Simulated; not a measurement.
Results of a calculation; reference values are marked as such.
S8+, configuration [He] 2s2 2p4 (the NIST ground configuration).

Level of theory: non-relativistic Kohn-Sham, exchange-only r2SCAN, spin-polarised, spherical densities, point nucleus; open shells are filled with parallel spins first; meta-GGA in the generalised Kohn-Sham scheme (a radial shooting solver on a logarithmic mesh with Libxc functionals).

Energy parts (eV):
part                  energy
total              -9936.109
kinetic             9936.109
electron-nucleus  -21905.958
Hartree             2564.506
exchange            -530.767

Orbitals (lengths in bohr, moments of r in powers of bohr; <r^-3> diverges for s and p1/2; r(90%) holds 90 % of the orbital's charge):
1s up: occ. 1; eigenvalue (eV) -2652.183; <r> 0.09720; r(90%) 0.173; <1/r> 15.56
1s down: occ. 1; eigenvalue (eV) -2645.668; <r> 0.09693; r(90%) 0.173; <1/r> 15.60
2s up: occ. 1; eigenvalue (eV) -416.0710; <r> 0.4504; r(90%) 0.697; <1/r> 3.265
2s down: occ. 1; eigenvalue (eV) -404.3311; <r> 0.4556; r(90%) 0.706; <1/r> 3.215
2p up: occ. 3; eigenvalue (eV) -365.8974; <r> 0.4032; r(90%) 0.659; <1/r> 3.179; <r^-3> 94.78
2p down: occ. 1; eigenvalue (eV) -351.5688; <r> 0.4101; r(90%) 0.672; <1/r> 3.136; <r^-3> 92.20

The highest occupied level is 2p down at -351.57 eV. Virial ratio -V/T = 2.00000. Summed over all electrons, <r^2> = 1.313 bohr^2, which gives a Langevin (diamagnetic) susceptibility term of -1.04 x 10^-6 cm^3/mol.

Cost: the run behind this took 0.05 s (wall time) on one thread (processor not recorded).
